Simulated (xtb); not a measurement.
The aim was a calculation of H$_{4}$Al$_{2}$F$_{4}$N$_{2}$, singlet, geometry from GFN2-xTB (such geometries of metal compounds can be far from the true shape), atoms displaced at random by about 0.06 Å a coordinate with GFN2-xTB (xtb 6.7.1).

The xtb input:
```
$ xtb mol.xyz --gfn 2 --chrg 0 --uhf 0 --opt --alpb dmmso --json

# file mol.xyz
12

Al     1.33220166    -0.01521026    -0.11196667
Al    -1.34466672     0.09657490     0.06237933
N      0.00191514     1.45892425     0.02099527
H      0.05147074     1.98542337    -0.92345816
H     -0.03668040     2.03399291     0.81052181
F      2.07636500     0.06005476     1.42502530
F      2.21548671    -0.12860888    -1.49059680
N      0.02578225    -1.47347487    -0.02338120
H      0.03372161    -1.99290734    -0.77371922
H     -0.00074642    -1.96085153     0.83696906
F     -2.08266800     0.07221131     1.52362575
F     -2.12448803     0.06278463    -1.38345763
```

Output, abridged:

```
   ID    Z sym.   atoms
    1   13 Al     1, 2
    2    7 N      3, 8
    3    1 H      4, 5, 9, 10
    4    9 F      6, 7, 11, 12

           -------------------------------------------------
          |                Calculation Setup                |
           -------------------------------------------------

########################################################################
[ERROR] Program stopped due to fatal error
-2- Could not setup defaults
-1- solv_model_loadInternalParam: solvent: 'dmmso' is not parametrized
########################################################################
```

Problem. What went wrong, and how is it mended?

Solution. The solvent name is misspelt. The program stops before any SCF cycle: `-1- solv_model_loadInternalParam: solvent: 'dmmso' is not parametrized`. Mend: a solvent from the ALPB list, or none as in the mended run.
```diff
-$ xtb mol.xyz --gfn 2 --chrg 0 --uhf 0 --opt --alpb dmmso --json
+$ xtb mol.xyz --gfn 2 --chrg 0 --uhf 0 --opt --json
```
The mended run converges to -29.41882 Eh.
